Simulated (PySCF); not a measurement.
## Telling isomers of C₃H₁₂O₂Si₃ apart by NMR

PySCF 2.14 calculation with geometry from PBE0-D3(BJ)/def2-SVP and GIAO PBE0/pcSseg-1 shieldings; averaged over atoms made equivalent by symmetry, fast rotation or ring inversion, single conformer, relativity neglected, no solvent model.

Shifts are taken against calculated references (same method and geometry level): ¹H and ¹³C vs TMS. Where no couplings were computed, multiplicities follow the n + 1 count of equivalent neighbours, and m marks all less simple cases (inequivalent or close neighbours, rings, F or P nearby). Shifts are as computed. Against solution values, carbons near 30 ppm lie about +2 ppm off and those near 130 ppm about +5 ppm. Of 1309 compounds with measured shifts, 239 miss one by over three times the rms of a fit or turn the order of signals round; such compounds aren't used in these exercises.

(1) Tabulate the signals of `C=CC[SiH](O[SiH3])O[SiH3]`, `[SiH3]O[SiH](O[SiH3])C1CC1` and their relative energies.

(2) What is the quickest way to tell C=CC[SiH](O[SiH3])O[SiH3] from [SiH3]O[SiH](O[SiH3])C1CC1?

## Answers

(1) 
```tsv
SMILES	carbon types	δC	δH	E rel. (kcal/mol)
C=CC[SiH](O[SiH3])O[SiH3]	1×CH 2×CH2	141.2, 125.1, 29.8	6.16 (m, 1H), 5.48 (m, 1H), 5.47 (m, 1H), 5.09 (s, 6H), 4.79 (t, 1H), 1.65 (m, 2H)	0.0
[SiH3]O[SiH](O[SiH3])C1CC1	1×CH 2×CH2	2.2, -1.6	5.11 (s, 6H), 4.91 (d, 1H), 0.60 (m, 2H), 0.40 (m, 2H), -0.42 (m, 1H)	2.7
```

Energies are electronic energies at PBE0/pcSseg-1 on these geometries, without zero-point or thermal terms, each for the one conformer computed, which needn't be the lowest.

(2) Count the carbon signals: 3 against 2. The first has an alkene CH at 141.2 ppm, the second a three-membered-ring carbon (CH) at -1.6 ppm. Their most deshielded carbons lie at 141.2 and 2.2 ppm. In the proton spectra the most deshielded non-exchanging signals are 6.16 (m, 1H) and 5.11 (s, 6H).

Of two timed runs behind this (PBE0/pcSseg-1 NMR shielding; inputs of 20 atoms), the shorter took 43 s of wall time and the longer 1.7 min, on one thread of Arm Neoverse N1 or Intel Xeon Platinum 8488C. The hosts were shared, so the times are rough.
